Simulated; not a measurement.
Start from `CSC[SiH3]` and change one atom or group to get `CS[CH2][GeH3]`.

PBE0-D4/def2-TZVP geometries, multiplicity 1. Each molecule was computed in one conformer, which needn't be the lowest.

Scalar relativity is left out up to krypton.

```
                                      property  `CSC[SiH3]`
             HOMO energy (PBE/def2-TZVPP) / eV        -5.17
            HOMO energy (PBE0/def2-TZVPP) / eV        -6.39
zero-point energy (PBE0-D4/def2-TZVP) / kJ/mol        238.1
           HOMO–LUMO gap (PBE/def2-TZVPP) / eV         4.73
           LUMO energy (B3LYP/def2-TZVPP) / eV         0.20
         HOMO energy (ωB97M-V/def2-TZVPP) / eV        -8.62
```

Task: What does the change do to each property? (Estimate.)

Result: Computed: 
```csv
property,`CS[CH2][GeH3]`,shift
HOMO energy (PBE/def2-TZVPP) / eV,-5.02,0.15
HOMO energy (PBE0/def2-TZVPP) / eV,-6.19,0.20
zero-point energy (PBE0-D4/def2-TZVP) / kJ/mol,234.3,-3.8
HOMO–LUMO gap (PBE/def2-TZVPP) / eV,4.72,-0.01
LUMO energy (B3LYP/def2-TZVPP) / eV,0.33,0.13
HOMO energy (ωB97M-V/def2-TZVPP) / eV,-8.37,0.25
```

With PBE0 the HOMO rises by 0.20 eV and the LUMO rises by 0.15 eV, so the gap narrows by about 0.05 eV. PBE moves the HOMO by 0.15 eV and ωB97M-V by 0.25 eV.

Positive LUMOs are unbound, so they and the gaps depend on the basis.

B3LYP here is the variant with VWN-RPA as its local correlation; programs differ in this.

Wall-clock times of runs on species here (12 atoms): PBE0-D4/def2-TZVPP single point (2 runs), 3.1 to 3.6 s each; B97M-V/def2-TZVPP single point (2 runs), 9 to 11 s each; PBE0-D4/def2-TZVP relaxation (2 runs), 16 to 38 s each; PBE0-D4/def2-TZVP vibrational analysis (2 runs), 2.2 to 3 min each. They ran on 4 threads of Arm Neoverse V1 or Arm Neoverse V2. The hosts were shared with other jobs. The program was a development build.
